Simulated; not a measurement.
GaMe2(AsH2) (C2H8AsGa). Total charge 0; singlet. Geometry PBE-D4/def2-SVP.

Cartesian coordinates in Å:
```
Ga 0.125 -0.103 -0.054
C -1.041 0.603 -1.500
H -0.655 0.279 -2.489
H -1.107 1.709 -1.489
H -2.064 0.185 -1.401
C 1.054 1.109 1.217
H 1.627 0.568 1.994
H 0.315 1.772 1.713
H 1.751 1.766 0.654
As 0.562 -2.515 0.036
H 0.350 -2.529 1.562
H -0.916 -2.845 -0.242
```

Question: Estimate the orbital energies around the gap (eV) with LDA (SPW92)/def2-TZVP, PBE-D4/def2-TZVP, revPBE-D4/def2-TZVP, r2SCAN-D4/def2-TZVP, PBE0-D4/def2-SVP.

Answer: 
```
orbital  LDA (SPW92)/def2-TZVP  PBE-D4/def2-TZVP  revPBE-D4/def2-TZVP  r2SCAN-D4/def2-TZVP  PBE0-D4/def2-SVP
 HOMO−9                 -15.21            -15.03               -14.96               -15.65            -16.91
 HOMO−8                 -10.01             -9.80                -9.73               -10.12            -11.18
 HOMO−7                  -9.71             -9.64                -9.60               -10.02            -11.09
 HOMO−6                  -9.66             -9.59                -9.55                -9.97            -11.03
 HOMO−5                  -9.51             -9.45                -9.41                -9.83            -10.89
 HOMO−4                  -9.44             -9.39                -9.36                -9.77            -10.83
 HOMO−3                  -8.74             -8.68                -8.65                -9.06             -9.95
 HOMO−2                  -7.28             -7.17                -7.13                -7.48             -8.27
 HOMO−1                  -6.70             -6.54                -6.48                -6.81             -7.73
   HOMO                  -5.85             -5.69                -5.64                -5.94             -6.66
   LUMO                  -2.01             -1.77                -1.65                -1.55             -0.94
 LUMO+1                  -0.71             -0.52                -0.42                -0.09              0.57
 LUMO+2                  -0.40             -0.26                -0.19                -0.01              0.80
 LUMO+3                  -0.04              0.18                 0.27                 0.54              1.33
 LUMO+4                   0.62              0.80                 0.88                 1.44              2.08
 LUMO+5                   0.76              0.90                 0.97                 1.56              2.21
```

Time and hardware: 5 timed runs behind this (inputs of 12 atoms) needed 1.6 to 4.7 s of wall time each (median 2.6 s), on 2 threads of AMD EPYC 7R13. For example: PBE-D4/def2-TZVP single point, 2.6 s; PBE0-D4/def2-SVP single point, 2.6 s; revPBE-D4/def2-TZVP single point, 2.6 s; r2SCAN-D4/def2-TZVP single point, 4.7 s. Launch command: `dft run in.yaml --threads 2 --pin off --events-out ev --progress --plain --max-ram 22528MiB --backend cpu`. Each time covers all that its run computed. The hosts were shared, so the times are rough. The program was a development build.
